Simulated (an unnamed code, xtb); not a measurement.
C2H5F2GaO: which of two structures lies lower

Structure I: `CC[O][Ga]([F])[F]`, a singlet. Structure II: a singlet given by its coordinates. Both are isolated molecules in the gas phase, relaxed with PBE0-D4/def2-SVP; the shapes shown needn't be the lowest conformers.

I (Å):

```yaml
atoms:
  - { symbol: C, position_ang: [2.3802, 1.1504, 2.3071] }
  - { symbol: C, position_ang: [1.4533, 2.2755, 1.9000] }
  - { symbol: F, position_ang: [0.2388, -0.5186, 0.1919] }
  - { symbol: F, position_ang: [0.6466, 1.1635, -2.2094] }
  - { symbol: Ga, position_ang: [0.7304, 1.0096, -0.4859] }
  - { symbol: O, position_ang: [1.2717, 2.3589, 0.5002] }
  - { symbol: H, position_ang: [1.9581, 0.1733, 2.0173] }
  - { symbol: H, position_ang: [2.5299, 1.1364, 3.3977] }
  - { symbol: H, position_ang: [3.3649, 1.2663, 1.8282] }
  - { symbol: H, position_ang: [0.4790, 2.1679, 2.4122] }
  - { symbol: H, position_ang: [1.8710, 3.2468, 2.2142] }
```

II (Å):

```xyz
11

C     2.0725    1.7670    2.2011
C     1.3088    2.4790    1.0976
F    -0.5074   -0.1885    0.6030
F     1.5479    0.3147   -1.4009
Ga    0.8621    0.8109    0.1348
O     2.2924    0.4314    1.6719
H     2.3872   -0.2469    2.3524
H     1.4818    1.6967    3.1280
H     3.0514    2.2141    2.4354
H     1.9417    3.1427    0.4933
H     0.4381    3.0401    1.4604
```

Close contacts (Å): C1–C2 1.52, C1–O6 1.45, C2–Ga5 1.98, F3–Ga5 1.76, F4–Ga5 1.75, Ga5–O6 2.13, C1–H8 1.10, C1–H9 1.10, C2–H10 1.10, C2–H11 1.10, O6–H7 0.97.

**Question.** Estimate E(II) − E(I) at the level CCSD(T)/def2-SVP + ΔMP2/def2-TZVPP.

**Answer.** CCSD(T)/def2-SVP + ΔMP2/def2-TZVPP gives E(II) − E(I) = +1.99 kcal/mol, slightly favouring structure I, which is too small a margin to settle the true order.

The same difference at several levels:

```
                             level          geometry  E(II) − E(I) (kcal/mol)  departure from the last row (kcal/mol)  job, with rough time for the two
                  PBE0-D4/def2-SVP  PBE0-D4/def2-SVP                     +0.35                                   −1.65                optimisation, 58 s
                       HF/def2-SVP  PBE0-D4/def2-SVP                     +3.88                                   +1.89           part of the CCSD(T) run
                      MP2/def2-SVP  PBE0-D4/def2-SVP                     +3.71                                   +1.72           part of the CCSD(T) run
                  CCSD(T)/def2-SVP  PBE0-D4/def2-SVP                     +3.62                                   +1.63                      single point
CCSD(T)/def2-SVP + ΔMP2/def2-TZVPP  PBE0-D4/def2-SVP                     +1.99                                                        single point, 37 s
```

PBE0-D4/def2-SVP finds them nearly level. The largest departure from CCSD(T)/def2-SVP + ΔMP2/def2-TZVPP is that of HF/def2-SVP, 1.89 kcal/mol. Levels run at GFN2-xTB geometries aren't shown. The last row adds to CCSD(T) the change of the MP2 difference between the two basis sets, here −1.63 kcal/mol.

With thermal terms from frequencies at re-optimised GFN2-xTB minima (ideal gas, soft modes damped towards free rotors, one conformer each, 298.15 K, 1 atm): the zero-point term adds −0.29 kcal/mol; ΔH is +1.70 and ΔG +1.90 kcal/mol.

The correlated steps freeze 14 core orbitals; the filled d shell of Ga is correlated, in a basis made for valence electrons. Programs: unnamed code, xtb 6.7.1; the last row on 2 threads of Intel(R) Xeon(R) 6975P-C (Granite Rapids) on a shared host.

Wall times with 11 atoms in the input: unnamed code (10 runs), 0.24 to 32 s each. They ran on 2 threads of Intel Xeon 6975P-C (Granite Rapids). The machines were shared with other jobs. The unnamed code was a development build.
